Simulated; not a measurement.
Species: GaGeH$_{5}$, charge 0, singlet. GaGeH5 (SMILES [GaH2][GeH3]).
B3LYP-D3(BJ)/def2-TZVP minimum from the program:
```xyz
7

Ga    -1.2315    -0.0729    -0.2889
Ge     1.1583     0.0658     0.2707
H      1.9744    -1.1568    -0.1932
H      1.7960     1.3151    -0.3750
H      1.3625     0.2057     1.7945
H     -2.2067     1.0720     0.1774
H     -1.8153    -1.2819    -1.1102
```

Total energies in cc-pVTZ, 12 correlated electrons, 28 frozen orbitals. Radicals and triplets start from unrestricted determinants; spin-orbit coupling is neglected. Cores are frozen in correlated methods (noble-gas shells, and filled d and f shells in the p block). No relativity.

| method | program | energy (Eh) | minus CCSDT(Q) (mEh) |
|---|---|---|---|
| HF | unnamed code | -4001.58361 | 256.50 |
| MP2 | unnamed code | -4001.79025 | 49.86 |
| CCSD | unnamed code | -4001.83223 | 7.88 |
| CCSD(T) | unnamed code | -4001.83877 | 1.34 |
| CCSDT(Q) | unnamed code | -4001.84011 | 0.00 |

Rough core times of the program's runs on a shared machine: CCSD(T) under 20 s, CCSDT(Q) 40 min.
